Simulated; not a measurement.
Ra+, configuration [Rn] 7s1. All-electron calculation, Dirac Kohn-Sham, PBE, spin-unpolarised, spherical densities, finite nucleus; Fermi nuclear charge, rms radius 5.7211 fm. Program: a radial shooting solver on a logarithmic mesh with Libxc functionals.

Normalised radial functions P(r) = r R(r) (large component), r in bohr:

r           5p3/2
0.0024     0.0120
0.002816   0.0159
0.003305   0.0211
0.003879   0.0278
0.004552   0.0365
0.005341   0.0477
0.006268   0.0619
0.007356   0.0797
0.008632   0.1017
0.01013    0.1284
0.01189    0.1600
0.01395    0.1963
0.01637    0.2363
0.01921    0.2779
0.02254    0.3176
0.02646    0.3498
0.03105    0.3672
0.03643    0.3606
0.04275    0.3205
0.05017    0.2390
0.05888    0.1132
0.0691    -0.0503
0.08108   -0.2316
0.09592   -0.4032
0.1126    -0.5011
0.1321    -0.4882
0.155     -0.3372
0.1819    -0.0589
0.2135     0.2852
0.2505     0.5901
0.294      0.7375
0.345      0.6432
0.4048     0.3001
0.4751    -0.2092
0.5575    -0.7387
0.6542    -1.1359
0.7678    -1.3013
0.901     -1.2237
1.057     -0.9754
1.241     -0.6662
1.456     -0.3903
1.709     -0.1948
2.005     -0.0817
2.353     -0.0282
2.761     -0.0078
3.24      -0.0017
3.803     -0.0003
4.463     0.0000
5.237     0.0000
6.146     0.0000
7.212     0.0000
8.463     0.0000
9.932     0.0000
11.65     0.0000
13.68     0.0000

5p3/2: eigenvalue -154.77 eV, 3 radial nodes at r = 0.0660, 0.187, 0.446 bohr, <r> = 0.849 bohr, 90 % of the charge inside 1.21 bohr.

Cost: the calculation behind this took 0.17 s on one thread (processor not recorded).
